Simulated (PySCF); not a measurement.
**Finite-field polarisability of Cl⁻ (chlorine, charge -1)**

[Ar], closed-shell 1S. All numbers are calculated (PySCF 2.14, the spin-free X2C one-electron Hamiltonian (Gaussian nucleus), in aug-cc-pVQZ-DK). Frozen: [Ne]. Energy changes in a uniform field (μhartree):

```tsv
axis	F (au)	HF	MP2	CCSD	CCSD(T)
x	0.0026	-96.638	-107.685	-104.412	-107.666
x	0.0052	-386.776	-431.045	-417.945	-430.994
```

(1) Derive α along x at CCSD(T) from the two fields.

(2) And the mean polarisability at each level?

The polarisability of an anion needs two sets of diffuse s and p functions; this basis lacks them, so these values show the method and not the converged property.

Results:

(1) With ΔE = −αF²/2 − γF⁴/24, α = −(16 ΔE(F) − ΔE(2F))/(6F²) = 31.85 bohr³.

(2) HF 28.59, MP2 31.85, CCSD 30.88, CCSD(T) 31.85 bohr³.
